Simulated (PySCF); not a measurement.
**Simulated characterisation data**

[PySCF 2.14: GIAO PBE0/pcSseg-1 shieldings; GFN2-xTB geometry; gas phase; rapidly exchanging positions averaged; relativity neglected; one computed conformer]

Referencing at the same level of theory: ¹H (σref 31.72) and ¹³C (σref 186.93) against TMS. Splittings of carbon signals by F and P are missing where no couplings were computed. Where no couplings were computed, multiplicities follow the n + 1 count of equivalent neighbours, and m marks all less simple cases (inequivalent or close neighbours, rings, F or P nearby). Shifts are as computed. Against solution values, carbons near 30 ppm lie about +3 ppm off and those near 130 ppm about +5 ppm; carbons on Cl a further +6 ppm. Of 1211 compounds with measured shifts, 218 miss one by over three times the rms of a fit or turn the order of signals round; such compounds aren't used in these exercises. Carbons bonded to Cl come out too deshielded.

Compound 1 (C$_{7}$H$_{6}$ClF$_{3}$O). ¹H NMR (500 MHz, computed): δ 6.52 (m, 1H), 5.80 (m, 1H), 5.75 (m, 1H), 2.54 (m, 1H), 2.26 (m, 1H), 1.19 (m, 1H). ¹³C{¹H} NMR (computed): δ 182.8 (C), 144.9 (CH), 133.4 (C), 128.9 (CH2), 42.1 (C), 37.1 (CH), 25.0 (CH2). Structure: SMILES C(=C)[C@@]1(C(=O)Cl)C[C@@H]1C(F)(F)F.

Compound 2 (C$_{6}$H$_{6}$F$_{2}$O). ¹H NMR (500 MHz, computed): δ 6.75 (m, 1H), 5.41 (s, 1H), 5.19 (br s, 1H), 4.93 (br s, 1H), 3.28 (s, 2H). ¹³C{¹H} NMR (computed): δ 164.9, 143.5, 122.2, 116.0, 103.4, 42.5. Structure: SMILES C=C1C=C(OC(F)F)C1.

Cost: of two timed runs behind this (PBE0/pcSseg-1 NMR shielding; inputs of 15 to 18 atoms), the shorter took 44 s of wall time and the longer 93 s, on one thread of Arm Neoverse N1 (where recorded). Some hosts were shared, so the times are rough.
